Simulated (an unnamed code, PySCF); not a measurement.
System: C2H4F2, charge 0, singlet. C2H4F2 (1,1-difluoroethane, SMILES C(F)(C)F).
B3LYP-D3(BJ)/def2-TZVP minimum from the unnamed code:
```xyz
8

C     -1.3204    -0.2682     0.2745
C      0.1571    -0.0050     0.3262
F      0.8317    -0.9303    -0.4286
F      0.4396     1.2267    -0.2069
H     -1.6614    -0.2239    -0.7598
H     -1.5343    -1.2557     0.6828
H     -1.8501     0.4819     0.8614
H      0.5843    -0.0306     1.3314
```
Charge 0, spin multiplicity 1.

Total energies in hartree (unnamed code). Open shells are spin-unrestricted; no spin-orbit coupling. Cores are frozen in correlated methods. No relativity. Where a partner has so few electrons that a lower coupled-cluster level is exact, that level stands in.

```tsv
species	HF/cc-pVTZ	CCSD(T)/cc-pVTZ	HF/cc-pVQZ	CCSD(T)/cc-pVQZ	CCSD(T)/cc-pVDZ	CCSDT(Q)/cc-pVDZ
1: C2H4F2 (SMILES CC(F)F)	-277.05396	-277.95008	-277.07572	-278.03845	-277.65948	-277.66149
2: C (triplet)	-37.69157	-37.78076	-37.69331	-37.78654	-37.76038	-37.76071
3: F (doublet)	-99.40552	-99.62036	-99.41377	-99.65026	-99.52757	-99.52776
4: H (doublet)	-0.49981	-0.49981	-0.49995	-0.49995	-0.49928	-0.49928
```

Question: Work out the enthalpy of formation at 298 K (by atomisation, with ideal-gas terms from PySCF's Hessian at B3LYP-D3(BJ)/def2-TZVP and the atoms' measured values of the G2/97 table; no spin-orbit terms) in kcal/mol: take Hartree-Fock from cc-pVQZ, extrapolate the CCSD(T) correlation energy as X^-3 (X = 3, 4), and add CCSDT(Q) - CCSD(T) in cc-pVDZ. The further terms named in the bracket sum to +0.98466 hartree. 1 hartree = 627.51 kcal/mol.

Answer: 
Species 1: correlation (64·(-0.96273) - 27·(-0.89612))/37 = -1.01134; step -0.00201; E1 = -277.07572 + (-1.01134) + (-0.00201) = -278.08907
Species 2: correlation (64·(-0.09323) - 27·(-0.08919))/37 = -0.09618; step -0.00033; E2 = -37.69331 + (-0.09618) + (-0.00033) = -37.78982
Species 3: correlation (64·(-0.23649) - 27·(-0.21484))/37 = -0.25229; step -0.00019; E3 = -99.41377 + (-0.25229) + (-0.00019) = -99.66625
Species 4: correlation (64·(0.00000) - 27·(0.00000))/37 = 0.00000; step +0.00000; E4 = -0.49995 + (0.00000) + (+0.00000) = -0.49995
+1·E1 -2·E2 -2·E3 -4·E4 +0.98466 = -0.19247 hartree = -120.8 kcal/mol. Measured: -118.8 kcal/mol, -497.0 kJ/mol (CRC Handbook, as tabulated in the package chemicals); atomic spin-orbit terms, which the calculations lack, would raise the computed values. The composite differs from it by -2.0 kcal/mol; core, relativistic and spin-orbit terms are not in it.
